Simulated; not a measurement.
All-electron atom: Pd0.5+ in [Kr] 4d(up 5, down 4.5) (fractional occupations, a model configuration).

All-electron calculation, scalar-relativistic Kohn-Sham, SCAN, spin-polarised, spherical densities, finite nucleus; meta-GGA in the generalised Kohn-Sham scheme; Fermi nuclear charge, rms radius 4.5318 fm. Program: a radial shooting solver on a logarithmic mesh with Libxc functionals.

Energy parts (Ry):
total: -10093.48483
kinetic: 10469.53025
electron-nucleus: -24372.74597
Hartree: 4099.06755
exchange-correlation: -289.33666

Orbitals (lengths in bohr, moments of r in powers of bohr; r(90%) holds 90 % of the orbital's charge):
[
 {"orbital": "1s up", "occ.": "1", "eigenvalue (Ry)": "-1780.076", "<1/r>": "48.23", "r(90%)": "0.0571", "<r>": "0.03186"},
 {"orbital": "1s down", "occ.": "1", "eigenvalue (Ry)": "-1780.076", "<1/r>": "48.23", "r(90%)": "0.0571", "<r>": "0.03186"},
 {"orbital": "2s up", "occ.": "1", "eigenvalue (Ry)": "-261.3093", "<1/r>": "10.96", "r(90%)": "0.214", "<r>": "0.1382"},
 {"orbital": "2s down", "occ.": "1", "eigenvalue (Ry)": "-261.3027", "<1/r>": "10.96", "r(90%)": "0.214", "<r>": "0.1382"},
 {"orbital": "2p up", "occ.": "3", "eigenvalue (Ry)": "-234.0612", "<1/r>": "10.58", "r(90%)": "0.196", "<r>": "0.1206"},
 {"orbital": "2p down", "occ.": "3", "eigenvalue (Ry)": "-234.0559", "<1/r>": "10.58", "r(90%)": "0.196", "<r>": "0.1206"},
 {"orbital": "3s up", "occ.": "1", "eigenvalue (Ry)": "-47.86799", "<1/r>": "3.839", "r(90%)": "0.557", "<r>": "0.3783"},
 {"orbital": "3s down", "occ.": "1", "eigenvalue (Ry)": "-47.86544", "<1/r>": "3.839", "r(90%)": "0.557", "<r>": "0.3783"},
 {"orbital": "3p up", "occ.": "3", "eigenvalue (Ry)": "-38.82707", "<1/r>": "3.651", "r(90%)": "0.569", "<r>": "0.3781"},
 {"orbital": "3p down", "occ.": "3", "eigenvalue (Ry)": "-38.82352", "<1/r>": "3.651", "r(90%)": "0.569", "<r>": "0.3781"},
 {"orbital": "3d up", "occ.": "5", "eigenvalue (Ry)": "-24.53783", "<1/r>": "3.418", "r(90%)": "0.566", "<r>": "0.3576"},
 {"orbital": "3d down", "occ.": "5", "eigenvalue (Ry)": "-24.53127", "<1/r>": "3.418", "r(90%)": "0.566", "<r>": "0.3576"},
 {"orbital": "4s up", "occ.": "1", "eigenvalue (Ry)": "-6.86727", "<1/r>": "1.443", "r(90%)": "1.38", "<r>": "0.9499"},
 {"orbital": "4s down", "occ.": "1", "eigenvalue (Ry)": "-6.83489", "<1/r>": "1.444", "r(90%)": "1.38", "<r>": "0.9494"},
 {"orbital": "4p up", "occ.": "3", "eigenvalue (Ry)": "-4.28836", "<1/r>": "1.293", "r(90%)": "1.55", "<r>": "1.045"},
 {"orbital": "4p down", "occ.": "3", "eigenvalue (Ry)": "-4.25448", "<1/r>": "1.294", "r(90%)": "1.55", "<r>": "1.045"},
 {"orbital": "4d up", "occ.": "5", "eigenvalue (Ry)": "-0.68169", "<1/r>": "0.9113", "r(90%)": "2.46", "<r>": "1.504"},
 {"orbital": "4d down", "occ.": "4.5", "eigenvalue (Ry)": "-0.65120", "<1/r>": "0.9074", "r(90%)": "2.48", "<r>": "1.514"}
]

The highest occupied level is 4d down at -8.860 eV. The density falls to 0.001 e/bohr^3 at r = 3.83 bohr. The electron density at the nucleus is 1.359e+05 e/bohr^3 (large components only). Summed over all electrons, <r^2> = 39.47 bohr^2, which gives a Langevin (diamagnetic) susceptibility term of -31.3 x 10^-6 cm^3/mol. Spin moment in Bohr magnetons: 0.5. The spin density at the nucleus is -0.4449 e/bohr^3 (1s -0.0155, 2s -0.1695, 3s 0.1717, 4s -0.4315).

Run time: the calculation behind this took 0.2 s on one thread (processor not recorded).
